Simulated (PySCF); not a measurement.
**Po: electron affinity**

Po⁻ [Xe] 4f14 5d10 6s2 6p5 (2P) → Po [Xe] 4f14 5d10 6s2 6p4 (3P), as a difference of total energies. Computed with PySCF 2.14 in aug-cc-pwCVTZ-PP with ECP60MDF (8s7p6d4f1g, 96 functions), with a scalar-relativistic core potential. Correlated levels: valence: 5s2 5p6 5d10 frozen. The calculations carry no spin-orbit coupling.

```tsv
method	electron affinity (eV)
UHF	0.912
MP2 (valence)	1.697
SCS-MP2 (valence)	1.701
CCSD (valence)	1.710
CCSD(T) (valence)	1.776
```

How much does correlation contribute at CCSD(T) (valence)?

1.776 − (0.912) = 0.864 eV, measured against UHF.

Spin-orbit coupling is strong in these open shells (close to jj coupling). The scalar numbers leave it out and a first-order estimate fails, so it can dominate the gap to the real levels.
